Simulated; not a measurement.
Reactions of CH$_{5}$ClO$_{2}$Si (`C[Si](O)(O)Cl`).

Calculated with an electronic-structure code (gas phase, PBE0-D4/def2-TZVP geometries, no zero-point term in ΔE). CCSD(T)/CBS adds triple-zeta CCSD(T) − MP2 to the extrapolated MP2 energy (def2 sets, frozen cores). This one scheme is used for every species, atoms too. For atomizations the MP2-based limit and the directly extrapolated one differ by several kJ/mol either way, and by 10 to 25 for some Ge, Se and Sn compounds, so smaller differences from it don't rank the levels. Open shells (•) are unrestricted, without spin–orbit coupling. Spin–orbit coupling would lower the free atoms: a little for C, Cl, O, Si. For Br outer-core shells are correlated without core-valence functions, so the limit isn't a true one: a few kJ/mol of doubt a bond, and 10 to 20 or more in all where bonds break to atoms. Scalar relativity is left out up to krypton. One conformer a species, not always the lowest.

(1) Order these by ΔE at CCSD(T)/CBS, lowest first. (An estimate is asked.)
A. `C[Si](O)(O)Cl` → C• + Cl• + 5 H• + 2 O• + Si•
B. `C[Si](O)(O)Cl` + HBr → `C[Si](O)(Cl)Br` + H₂O
C. `C[Si](O)(O)Cl` + H₂O → `O[Si](O)(O)Cl` + CH₄
D. `C[Si](O)(O)Cl` → CH₃OH + `O[Si]Cl`
E. `C[Si](O)(O)Cl` + NH₃ → `C[Si](N)(O)Cl` + H₂O
F. `C[Si](O)(O)Cl` → `[CH3]`• + `O[Si](O)Cl`•
G. `C[Si](O)(O)Cl` + `F[C](F)F`• → `[CH2][Si](O)(O)Cl`• + `FC(F)F`
H. `C[Si](O)(O)Cl` → `[OH]`• + `C[Si](O)Cl`•

Largest T1 diagnostic: 0.014, for `F[C](F)F`•.

## Answers

(1) C (-25.0 kcal/mol), G (-4.2 kcal/mol), B (+2.2 kcal/mol), E (+10.8 kcal/mol), D (+87.0 kcal/mol), F (+101.7 kcal/mol), H (+138.6 kcal/mol), A (+938.4 kcal/mol).

Wall-clock times of runs on species here (2 to 11 atoms): PBE0-D4/def2-TZVP relaxation (17 runs), 0.8 to 62 s each on 2 to 4 threads, plus one NVIDIA H100 GPU for one of the runs; PBE0-D4/def2-TZVP vibrational analysis (16 runs), 0.8 s to 5.1 min each on 2 to 4 threads. They ran on various AMD EPYC and Arm Neoverse processors (where recorded). Some hosts and some GPUs were shared, so the times are rough. The program was a development build.
